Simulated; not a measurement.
Values are calculated unless marked as measured or tabulated.
Correlation energies from several functionals, in hartree. Species: N [He] 2s2 2p3; Mg2+ [Ne]; Rn [Rn]. Level of theory: non-relativistic Kohn-Sham, exchange-only B88, spin-polarised, spherical densities, point nucleus (a radial shooting solver on a logarithmic mesh with Libxc functionals). Every spin shell is full or empty, so the densities are truly spherical. Functionals are evaluated on that one density, not self-consistently.

PW92: N -0.42560; Mg2+ -0.81735; Rn -8.9890
VWN5: N -0.42801; Mg2+ -0.82153; Rn -9.0245
PZ: N -0.42003; Mg2+ -0.81437; Rn -8.9994
Wigner: N -0.26691; Mg2+ -0.52797; Rn -4.6449
PBEsol: N -0.21375; Mg2+ -0.43965; Rn -5.9495
LYP: N -0.19205; Mg2+ -0.41154; Rn -4.6671
revTPSS: N -0.19086; Mg2+ -0.38628; Rn -5.3638
SCAN: N -0.18004; Mg2+ -0.36458; Rn -5.3439
r2SCAN: N -0.18109; Mg2+ -0.36755; Rn -5.3641

Cost: 3 timed runs behind this took 0.08 to 0.27 s of wall time each, on one thread (processor not recorded).
